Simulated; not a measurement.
Born–Oppenheimer molecular dynamics of CH$_{6}$NPSi (10 atoms, charge 0, multiplicity 1). It starts from a relaxed structure.

Level of theory: RKS PBE0/STO-3G.

```json
{
 "ensemble": "NVE (velocity Verlet)",
 "time step": "0.5 fs",
 "steps asked": "327",
 "starting velocities drawn for": "500 K",
 "masses": "H 10 u",
 "seed": "195678"
}
```

First frame:

```xyz
10
Properties=species:S:1:pos:R:3
P 0.241 1.825 -0.679
N -0.279 0.110 -0.794
C -0.701 -0.588 0.502
Si 0.816 -1.204 -0.296
H 0.455 1.886 0.723
H -1.068 2.332 -0.529
H -1.662 -1.112 0.427
H -0.626 -0.013 1.436
H 0.836 -2.375 -1.137
H 2.073 -0.912 0.350
```

**Question.** What does the run give?

**Answer.** All steps were run.

* steps done: 327
* time covered: 163.5 fs
* mean temperature over the second half: 231 K
* spread of the potential energy over the second half: 5.5 meV per atom
* mean potential energy of the second half above the start: 27.9 meV per atom

The conserved energy stayed within 0.048 meV per atom of its start (net change 0.02 meV per atom), so the integration is sound. Over the second half the temperature averaged 0.46 of the 500 K drawn at the start: a run that starts near a minimum puts about half its kinetic energy into the potential. A run of 0.16 ps of so small a system gives no equilibrium averages. Limits of this set-up: minimal basis.

**Question.** What happens to the structure?

**Answer.** The same pairs are bonded in the first frame and the last. Pairs count as bonded within 1.25 times the sum of covalent radii (0.12 Å more for H–H). This is one draw of velocities; another would differ in detail.

**Question.** How do temperature and energy run in time?

**Answer.** 
| time (fs) | T (K) | potential energy less start (eV) | conserved less start (meV/atom) |
| --- | --- | --- | --- |
| 0 | 500 | 0.000 | 0.00 |
| 5 | 338 | 0.168 | 0.03 |
| 10 | 223 | 0.287 | 0.04 |
| 15 | 284 | 0.224 | 0.02 |
| 20 | 225 | 0.285 | 0.03 |
| 25 | 151 | 0.361 | 0.04 |
| 30 | 258 | 0.250 | 0.02 |
| 35 | 294 | 0.213 | 0.02 |
| 40 | 212 | 0.298 | 0.04 |
| 45 | 269 | 0.239 | 0.02 |
| 50 | 298 | 0.209 | 0.02 |
| 55 | 214 | 0.296 | 0.04 |
| 60 | 246 | 0.263 | 0.03 |
| 65 | 332 | 0.174 | 0.01 |
| 70 | 236 | 0.273 | 0.03 |
| 75 | 186 | 0.325 | 0.04 |
| 80 | 286 | 0.221 | 0.02 |
| 85 | 266 | 0.242 | 0.02 |
| 90 | 181 | 0.330 | 0.04 |
| 95 | 266 | 0.242 | 0.03 |
| 100 | 333 | 0.173 | 0.01 |
| 105 | 227 | 0.283 | 0.03 |
| 110 | 192 | 0.319 | 0.03 |
| 115 | 228 | 0.282 | 0.02 |
| 120 | 206 | 0.305 | 0.03 |
| 125 | 222 | 0.288 | 0.03 |
| 130 | 300 | 0.207 | 0.02 |
| 135 | 284 | 0.224 | 0.02 |
| 140 | 238 | 0.271 | 0.03 |
| 145 | 259 | 0.250 | 0.02 |
| 150 | 209 | 0.301 | 0.02 |
| 155 | 120 | 0.394 | 0.04 |
| 160 | 147 | 0.365 | 0.03 |

The run took 9.1 min on 1 thread of Intel(R) Xeon(R) Platinum 8259CL CPU @ 2.50GHz (Skylake/Cascade Lake), on a shared host, peak memory 0.11 GiB.
